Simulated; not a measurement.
Neutral meitnerium, 109 electrons, occupied as [Rn] 5f14 6d6.5 7s2 7p0.5 (fractional occupations, a model configuration). Method: scalar-relativistic Kohn-Sham, BLYP, spin-polarised, spherical densities, finite nucleus; open shells are filled with parallel spins first (spin-orbit coupling, left out, can overturn this in heavy ions); Fermi nuclear charge, rms radius 6.02 fm (estimated from 0.836 A^(1/3) + 0.57 fm); computed with a radial shooting solver on a logarithmic mesh with Libxc functionals.

X-ray form factor f0, the Fourier transform of the density (f0(0) = 109):

sin(theta)/lambda (1/angstrom)  f0 (electrons)
0.05                                   107.447
0.1                                    103.567
0.15                                    98.599
0.2                                     93.354
0.25                                    88.228
0.3                                     83.369
0.4                                     74.570
0.5                                     66.982
0.6                                     60.524
0.8                                     50.435
1                                       43.137
1.25                                    36.532
1.5                                     31.525
2                                       23.698

Run time: the run behind this took 0.52 s on one thread (processor not recorded).
